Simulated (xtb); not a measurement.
C$_{3}$H$_{9}$Ga (SMILES [CH3][Ga]([CH3])[CH3]), singlet, at a GFN2-xTB geometry (such geometries of metal compounds can be far from the true shape), atoms displaced at random by about 0.06 Å a coordinate; GFN2-xTB (xtb).

Starting point, a job that works:

Input for xtb:
```
$ xtb mol.xyz --gfn 2 --chrg 0 --uhf 0 --opt --json

# file mol.xyz
13

Ga    -0.00867444     0.03293111    -0.08564160
C     -1.48012101    -1.51350348    -0.17870659
H     -1.60423599    -1.83970645    -1.12753674
H     -2.45796934    -1.06188653     0.27867425
H     -1.24558875    -2.26834091     0.48553887
C     -0.21551826     1.65211840    -1.07757670
H      0.73715864     1.82419393    -1.75829557
H     -0.34585955     2.63971198    -0.43095462
H     -1.11625182     1.74287192    -1.74986720
C      1.67473295    -0.36303668     1.15660079
H      2.25774223     0.70437502     1.26570938
H      2.23350318    -1.20047980     0.93309988
H      1.19529054    -0.50234298     2.28416660
```

It converges to -12.15444 Eh.

Edit:
```diff
-$ xtb mol.xyz --gfn 2 --chrg 0 --uhf 0 --opt --json
+$ xtb mol.xyz --gfn 2 --chrg 0 --uhf 0 --opt --optimise --json
```

Q: Predict the outcome of the edited job.

A: An option is misspelt. The program ignores the option; the run is otherwise unchanged.

Edit:
```diff
-$ xtb mol.xyz --gfn 2 --chrg 0 --uhf 0 --opt --json
+$ xtb mol.xyz --gfn 3 --chrg 0 --uhf 0 --opt --json
```

Q: What does the program do after this edit?

A: --gfn 3 names no method. The program accepts it and gives the same energy as the correct input, -12.15444 Eh, so here the slip does no harm.

Edit:
```diff
-$ xtb mol.xyz --gfn 2 --chrg 0 --uhf 0 --opt --json
+$ xtb mol.xyz --gfn 2 --chrg 0 --uhf 0 --opt --iterations 3 --json
```

Q: What does the program do after this edit?

A: --iterations 3 is too few SCF cycles. The run doesn't converge: `-1- scf: Self consistent charge iterator did not converge`.
